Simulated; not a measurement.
Reactions of CH$_{3}$BrOSi (`Br[SiH]1CO1`).

Calculated with an electronic-structure code (gas phase, PBE0-D4/def2-TZVP geometries, no zero-point term in ΔE). CCSD(T)/CBS is the MP2 limit (def2-TZVPP, def2-QZVPP) plus CCSD(T) − MP2 in def2-TZVPP, frozen cores. This one scheme is used for every species. Functionals use def2-TZVPP. B3LYP here is the variant with VWN-RPA as its local correlation; programs differ in this. Elements past krypton have def2 core potentials. For Br, I outer-core shells are correlated without core-valence functions, which leaves a few kJ/mol of doubt a bond. Scalar relativity is left out up to krypton. One conformer a species, not always the lowest.

```tsv
reaction	CCSD(T)/CBS(def2) (kJ/mol)
`Br[SiH]1CO1` + `F[SiH2]Cl` → `Cl[SiH2][SiH]1CO1` + `FBr`	?
`Br[SiH]1CO1` + `COB(F)F` → `F[SiH]1CO1` + `COB(F)Br`	22
`Br[SiH]1CO1` + `N[SiH3]` → `[SiH3]N[SiH]1CO1` + HBr	?
`Br[SiH]1CO1` + H₂S → `S[SiH]1CO1` + HBr	34
`Br[SiH]1CO1` + HI → `I[SiH]1CO1` + HBr	8
`Br[SiH]1CO1` + `[SiH3]S` → `[SiH3]S[SiH]1CO1` + HBr	26
```

(1) Fill in the missing values. (Estimate.)

Largest T1 diagnostic: 0.014, for `Cl[SiH2][SiH]1CO1`.

Answers

(1) The calculation gave: `Br[SiH]1CO1` + `F[SiH2]Cl` → `Cl[SiH2][SiH]1CO1` + `FBr`: +488.8 kJ/mol; `Br[SiH]1CO1` + `N[SiH3]` → `[SiH3]N[SiH]1CO1` + HBr: +15.8 kJ/mol.

Wall times of runs on species here (2 to 12 atoms): PBE0-D4/def2-TZVPP single point (16 runs), 0.25 to 3.4 s each; CCSD(T)/def2-TZVPP single point (16 runs), 0.3 s to 2.6 min each. They ran on 2 to 4 threads of various AMD EPYC, Arm Neoverse and Intel Xeon processors (where recorded). Some hosts were shared, so the times are rough. The program was a development build.
